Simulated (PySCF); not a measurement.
AlI3, charge -1, doublet, geometry from GFN2-xTB (such geometries of metal compounds can be far from the true shape) (a state made from the parent by changing its charge; the spin is typed, not shown lowest) (core potentials on I).

Input for PySCF:
```python
from pyscf import gto, scf, dft

mol = gto.M(
    atom='''
Al   -0.000055   -0.018048    0.009502
I    -2.214325   -1.527828   -0.069272
I     0.007225    2.350478   -1.237457
I     2.207113   -0.818222    1.304398
''',
    basis='def2-svp',
    ecp={'I': 'def2-svp'},
    charge=-1,
    spin=1,
    verbose=4,
)

mf = dft.UKS(mol)
mf.xc = 'b3lyp'
mf.grids.atom_grid = (99, 590)
mf.grids.prune = None
mf.kernel()
```

Predict the nuclear repulsion energy from B3LYP/def2-SVP (PySCF).

406.3371 Eh

Estimate the number of basis functions that B3LYP/def2-SVP returns for this input.

96

What <S^2> does B3LYP/def2-SVP give?

0.753

Give the total energy at the level B3LYP/def2-SVP.

-1135.9804 Eh

Predict the HOMO energy from B3LYP/def2-SVP.

-0.06 eV

Estimate the Mulliken (on the basis functions themselves) charges in atom order that B3LYP/def2-SVP returns for this input.

Al1 0.38, I2 -0.46, I3 -0.46, I4 -0.46

These values belong to the state on which the SCF converged, which isn't shown to be the lowest.
